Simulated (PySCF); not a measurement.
# Electron correlation in Os²⁺ (osmium, charge +2)

[Xe] 4f14 5d5 6p1, high-spin 7P determinant (an excited configuration). Computed with PySCF 2.14 in def2-TZVPPD with the def2 core potential (60 electrons) (6s5p3d2f1g, 59 functions), with a scalar-relativistic core potential. Frozen: 5s2 5p6; 6 electrons correlated.

| level | correlation energy (mhartree) |
| --- | --- |
| CCSD | -72.95 |
| (T) | -1.04 |
| CCSD(T) | -73.99 |

Diagnostics: T1 = 0.0060, D1 = 0.0187, largest double amplitude 0.029.

Spin-orbit coupling, absent here, splits the open shell strongly.

Cost of the coupled-cluster step: about 4 core-seconds, for 6 correlated electrons.

Iterations:

```
CC2 = 0
CCSD nocc = (np.int64(6), np.int64(0)), nmo = (55, 55)
frozen orbitals [[0, 1, 2, 3], [0, 1, 2, 3]]
max_cycle = 100
direct = 0
conv_tol = 1e-08
conv_tol_normt = 1e-06
diis_space = 8
diis_start_cycle = 0
Init t2, MP2 energy = -0.0664757994540042
Init E_corr(UCCSD) = -0.066475799454225
cycle = 1  E_corr(UCCSD) = -0.0719748361788254  dE = -0.00549903672  norm(t1,t2) = 0.0205983
cycle = 2  E_corr(UCCSD) = -0.0726515805519268  dE = -0.000676744373  norm(t1,t2) = 0.00779294
cycle = 3  E_corr(UCCSD) = -0.0729406565217639  dE = -0.00028907597  norm(t1,t2) = 0.00432195
cycle = 4  E_corr(UCCSD) = -0.072919951088773  dE = 2.0705433e-05  norm(t1,t2) = 0.00195379
cycle = 5  E_corr(UCCSD) = -0.0729490540442419  dE = -2.91029555e-05  norm(t1,t2) = 0.00046232
cycle = 6  E_corr(UCCSD) = -0.0729485369097846  dE = 5.17134457e-07  norm(t1,t2) = 3.71268e-05
cycle = 7  E_corr(UCCSD) = -0.0729486939403107  dE = -1.57030526e-07  norm(t1,t2) = 1.37733e-05
cycle = 8  E_corr(UCCSD) = -0.0729486324002211  dE = 6.15400896e-08  norm(t1,t2) = 5.75375e-06
cycle = 9  E_corr(UCCSD) = -0.0729486670370957  dE = -3.46368745e-08  norm(t1,t2) = 1.18785e-06
cycle = 10  E_corr(UCCSD) = -0.0729486595954288  dE = 7.44166681e-09  norm(t1,t2) = 2.06848e-07
UCCSD converged
E(UCCSD) = -88.80009039266763  E_corr = -0.07294865959542884
UCCSD(T) correction = -0.00103551946212487
```
